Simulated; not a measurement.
`[Li][S]C` + `[CH3][GeH2][Cl]` → `C[CH2][GeH2][Cl]` + `[Li][SH]` at 400 K and 1 bar (formal exchange of groups at a C–S bond).

Program: an electronic-structure code. Geometries: PBE0-D4/def2-TZVP. ΔE: electronic, gas phase. CCSD(T)/CBS is the MP2 limit (def2-TZVPP, def2-QZVPP) plus CCSD(T) − MP2 in def2-TZVPP, frozen cores. For Ge, Li outer-core shells are correlated without core-valence functions, which leaves a few kJ/mol of doubt a bond. Scalar relativity is left out up to krypton. One conformer a species, not always the lowest.

```csv
species,CCSD(T)/CBS energy (Eh),H − E (kJ/mol),S (J/(mol·K))
`[Li][S]C`,-445.16369,123.2,312.6
`[CH3][GeH2][Cl]`,-2576.99593,166.6,339.0
`C[CH2][GeH2][Cl]`,-2616.25437,248.2,376.7
`[Li][SH]`,-405.91799,37.9,252.2
```

H − E and S are ideal-gas, rigid-rotor, harmonic terms from PBE0-D4/def2-TZVP, for one conformer and one mirror image of each species. 1 Eh = 2625.50 kJ/mol, R = 8.31446 J/(mol·K).

Task: By hand: ΔE, ΔH, ΔS and ΔG.

Result: ΔE = (-2616.25437) + (-405.91799) − (-445.16369) − (-2576.99593) = -0.01274 Eh = -33.4 kJ/mol. Δ(H − E) = 248.2 + 37.9 − 123.2 − 166.6 = -3.7, so ΔH = -37.1 kJ/mol. ΔS = 376.7 + 252.2 − 312.6 − 339.0 = -22.7 J/(mol·K). ΔG = -37.1 − 400 × (-22.7)/1000 = -28.0 kJ/mol.

Task: By hand: the equilibrium constant, and the temperature at which ΔG would vanish if ΔH and ΔS stayed fixed.

Result: log₁₀ K = −ΔG/(RT ln 10) = 3.7. ΔG = 0 at ΔH/ΔS = 1634 K.

ΔH outweighs TΔS. A doubt of 5 kJ/mol in ΔE shifts log₁₀ K by 0.7 here. Other conformers and mirror images would add mixing entropy, several J/(mol·K) or more a flexible species. Modes under 60 cm⁻¹, often nearly free rotors, make the harmonic entropy too high. These are equilibria of isolated gas molecules and say nothing of rates. Largest T1 diagnostic: 0.010 (customary marks: 0.02 for closed shells, 0.045 for open ones).

Wall times of runs on species here (3 to 11 atoms): PBE0-D4/def2-TZVPP single point (4 runs), 0.7 to 3.5 s each on 2 to 4 threads; MP2/def2-QZVPP single point (2 runs), 21 s each on 2 to 4 threads; CCSD(T)/def2-TZVPP single point (4 runs), 0.96 s to 2.5 min each on 2 to 4 threads; CCSD(T)/def2-QZVPP single point (2 runs), 4.6 s to 5.2 min each on 2 threads. The processor was AMD EPYC 7R13 (where recorded). Some hosts were shared with other jobs. The program was a development build.
